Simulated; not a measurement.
Values are calculated unless marked as measured or tabulated.
Problem. Spin polarisation of the 2p5 shell in Mg3+. Start: [He] 2s2 2p(up 2.5, down 2.5); electrons of 2p are moved from spin down to spin up, other shells keep equal spins. Level of theory: scalar-relativistic Kohn-Sham, r2SCAN, spin-polarised, spherical densities, finite nucleus; meta-GGA in the generalised Kohn-Sham scheme; Fermi nuclear charge, rms radius of each element as measured or else 0.836 A^(1/3) + 0.57 fm (a radial shooting solver on a logarithmic mesh with Libxc functionals). Estimate the energy gained and the exchange splitting at a moment of 1 Bohr magnetons.

Solution. At moment 1 the spin-polarisation energy is -0.933 eV and the 2p exchange splitting 3.743 eV, that is 3.743 eV per Bohr magneton; E = -I m^2/4 would give I = 3.733 eV.

Timing: of two timed runs behind this, the shorter needed 0.08 s of wall time and the longer 0.1 s, on one thread (processor not recorded).
